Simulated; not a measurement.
The structure below was handed to an optimiser as a first guess. Hf(OH)3 (intended: SMILES [OH][Hf]([OH])[OH]), every atom displaced at random, sigma 0.10 A.

```xyz
7

Hf     0.1483    -0.2694     0.1377
O      1.5805    -0.3058    -0.8882
H      1.7060     0.2015    -1.5823
O     -0.3870    -1.0649     1.9033
H     -1.2201    -0.8797     2.3824
O     -0.9778     1.0255    -0.5666
H     -0.8499     1.2928    -1.3862
```
Charge 0, spin multiplicity 2.

Task: Does this structure survive relaxation with PBE0/def2-TZVP with def2 ECPs, unrestricted as run, and what comes out?

Result: After 12 energy evaluations the energy has fallen by 41.8 kcal/mol and it survives as Hf(OH)3, with all Hf–O and O–H bonds kept. The bent Hf–O–H angles open to nearly linear, which lengthens two non-bonded contacts that fell inside the distance cutoff at the start: Hf1···H3 (2.37 → 2.87 Å), Hf1···H7 (2.40 → 2.87 Å). The end point (C3h): minimum.

Final geometry:
Bond lengths (Å): Hf1–O2 1.924, Hf1–O4 1.924, Hf1–O6 1.924, O2–H3 0.951, O4–H5 0.951, O6–H7 0.951; angles (°): O2–Hf1–O4 120.0, O2–Hf1–O6 120.0, O4–Hf1–O6 120.0, Hf1–O2–H3 172.9, Hf1–O4–H5 172.9, Hf1–O6–H7 172.9.

At the end point <S²> = 0.75. Spin–orbit coupling is left out, which matters for heavy atoms. The multiplicity was held at 2; other spin states were not compared, and one may lie lower. Bonds are judged by distance (1.2 times the sum of covalent radii, 1.32 for bridging hydrogen, 1.5 where pieces are held stiffly; atoms across a flat four-ring of two O, N, S or halogen bridges, and doubly bridged s-block atoms, are not joined).
